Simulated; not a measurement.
C2H6F2OSi can be A, `C[SiH](F)OCF`, or B, `C[SiH2]OC(F)F`.

Program: an electronic-structure code. Geometries: PBE0-D4/def2-TZVP. ΔE: electronic, gas phase. CBS: MP2 limit from def2 TZ/QZ plus the TZ coupled-cluster correction, frozen cores. Functionals use def2-TZVPP. One conformer a species, not always the lowest.

Q: Which isomer does CCSD(T)/CBS put lower? Give the gap. (An estimate is asked.)

A: The calculation gave: A, by 184.6 kJ/mol.

Q: Give E(B) − E(A) in kJ/mol with CCSD/def2-TZVPP, HF/def2-TZVPP, r2SCAN-D4, B2PLYP, ωB97M-V, PBE0-D4, PBE-D4. (Best estimate.)

A: the program gave: CCSD/def2-TZVPP 179.9, HF/def2-TZVPP 178.7, r2SCAN-D4 172.9, B2PLYP 181.3, ωB97M-V 175.2, PBE0-D4 169.4, PBE-D4 166.1. None reverses the order clearly.

Largest T1 diagnostic: 0.012.

From PBE to PBE0 (25 % exact exchange), in def2-TZVPP and without D4, E(B) − E(A) moves by +3.4 kJ/mol.

Wall-clock times of runs on species here: CCSD(T)/def2-TZVPP single point (2 runs), 4.9 to 7 min each. They ran on 4 threads of Arm Neoverse V1 or Arm Neoverse V2. Shared hosts; development build.
